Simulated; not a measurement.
**Two structures, one formula**

The two ends of one reaction step of CH8MgOSi, closed shell (PBE0-D4/def2-TZVP).

A:

```csv
atom,x (Å),y (Å),z (Å)
Mg1,0.2686,-0.3696,0.5740
H2,0.6030,-1.6879,-1.4884
C3,1.1608,-1.8251,1.7442
H4,0.2603,-1.0701,-1.7470
O5,-0.5359,1.0095,-0.2686
Si6,-1.2563,2.2517,-0.9928
H7,2.1994,-1.9998,1.4453
H8,1.1716,-1.5528,2.8038
H9,0.6370,-2.7829,1.6624
H10,-2.6417,2.4664,-0.4771
H11,-1.3633,2.0351,-2.4683
H12,-0.5036,3.5255,-0.7874
```

B:

```
12
angstrom
Mg 0.7909 -1.3709 -0.4587
H 1.2059 -1.9318 -2.0534
C 0.6478 -1.3568 1.6330
H -0.0239 0.2941 -2.1639
O -0.1352 0.3838 -1.2107
Si -0.9255 1.7365 -0.6022
H 1.1514 -0.4875 2.0741
H -0.3941 -1.3155 1.9744
H 1.0929 -2.2433 2.0979
H -0.9134 1.5540 0.8616
H -2.3062 1.7799 -1.1405
H -0.1907 2.9574 -1.0114
```

Program: an electronic-structure code. Basis: def2-TZVPP. Cores are frozen in the correlated methods. The outer core shell of Li, Na, Mg and K is correlated. The def2 sets are not built for correlating such inner shells, so the correlated values are less sure here. B3LYP uses VWN-RPA correlation.

Task: Which structure is lower at CCSD(T), and by how much? (An estimate is asked for; the value comes from the calculation.)

Result: The calculation gives: A, by 83.9 kJ/mol (electronic energy, against the other). By their contacts, A is a complex of CH₆MgOSi ([CH3][Mg][O][SiH3]) + H₂ and B is CH₈MgOSi ([CH3][MgH][OH][SiH3]).

All methods give the same order:

```csv
method,E(B) − E(A) (kJ/mol)
SPW92,68.1
PBE-D4,80.5
BLYP-D4,87.3
r2SCAN-D4,86.9
B97M-V,65.3
PBE0-D4,77.1
B3LYP-D4,83.6
r2SCAN0-D4,82.6
BHLYP-D4,78.8
CAM-B3LYP-D4,80.0
wB97X-V,79.3
wB97M-V,79.4
B2PLYP,89.5
PBE-QIDH,83.3
RPA on PBE,82.0
HF,74.6
MP2,94.4
CCSD,82.2
CCSD(T),83.9
```

No T1 diagnostic of these runs exceeds 0.011.

Labels in which every atom is bracketed show which atoms are joined, not bond orders.

For scale, one of the runs: CCSD(T)/def2-TZVPP, 248 basis functions, launched by `dft run in.yaml --threads 4 --pin off --events-out ev --progress --plain --max-ram 9574MiB`. Hardware: 4 CPU threads of an Arm Neoverse V1, shared host. Wall time 2.7 min; peak host memory 5.4 GiB.
